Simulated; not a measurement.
# Abstraction of Cl: C2H7ClSi2 + GeH(GeH3)Cl → C2H7Si2 + GeH(GeH3)Cl2

Gas-phase species: C2H7ClSi2 `C=C[SiH]([SiH3])Cl`, singlet; GeH(GeH3)Cl, doublet; C2H7Si2 `C=C[SiH][SiH3]`, doublet; GeH(GeH3)Cl2, singlet. A radical takes Cl: the energy is the difference in strength between the Si–Cl bond broken and the Ge–Cl bond made.

Shapes, held fixed at every level: PBE0-D4/def2-TZVP. Flexible molecules stand in one conformer, not always the lowest. Programs: an electronic-structure code. The zero-point and thermal change to 298 K, harmonic and unscaled (PBE0-D4/def2-TZVP), is -1.3 kJ/mol.

```json
{"level": "HF/def2-SVP", "kind": "Hartree–Fock", "ΔH(298 K) (kJ/mol)": "+31.0", "core time (sum over the molecules)": "–"}
{"level": "B3LYP-D4/def2-TZVPP", "kind": "global hybrid", "ΔH(298 K) (kJ/mol)": "+44.9", "core time (sum over the molecules)": "81 s"}
{"level": "BHLYP-D4/def2-TZVPP", "kind": "global hybrid", "ΔH(298 K) (kJ/mol)": "+45.5", "core time (sum over the molecules)": "73 s"}
{"level": "PBE0-D4/def2-TZVPP", "kind": "global hybrid", "ΔH(298 K) (kJ/mol)": "+39.6", "core time (sum over the molecules)": "64 s"}
{"level": "wB97M-V/def2-TZVPP", "kind": "range-separated hybrid", "ΔH(298 K) (kJ/mol)": "+53.0", "core time (sum over the molecules)": "3.3 min"}
{"level": "wB97X-V/def2-TZVPP", "kind": "range-separated hybrid", "ΔH(298 K) (kJ/mol)": "+45.4", "core time (sum over the molecules)": "2.5 min"}
{"level": "B2PLYP/def2-TZVPP", "kind": "double hybrid", "ΔH(298 K) (kJ/mol)": "+46.2", "core time (sum over the molecules)": "94 s"}
```

B2PLYP/def2-TZVPP gives ΔH(298 K) = +46.2 kJ/mol; the levels span +31.0 to +53.0. The median of the levels is +45.4. No measured value is set beside it here. Spin contamination: C2H7Si2 (⟨S²⟩ up to 0.91). Open shells run unrestricted. Relativity is left out for Ge. Outer-core shells of Ge are correlated, in sets that cover them unevenly. Core time is wall time times threads, on shared x86 and Arm servers, and rough.

Time and hardware: 32 timed runs behind this (inputs of 7 to 12 atoms) took 2.8 s to 2.4 min of wall time each (median 6 s), on 4 threads of various Arm Neoverse and Intel Xeon processors. For example: PBE0-D4/def2-TZVPP single point (4 runs), 2.8 to 5.5 s each; B3LYP-D4/def2-TZVPP single point (4 runs), 4 to 6 s each; wB97X-V/def2-TZVPP single point (4 runs), 6.5 to 14 s each; PBE0-D4/def2-TZVP vibrational analysis (4 runs), 82 s to 2.4 min each. This isn't a like-for-like benchmark. The hosts were shared with other jobs. The program was a development build.
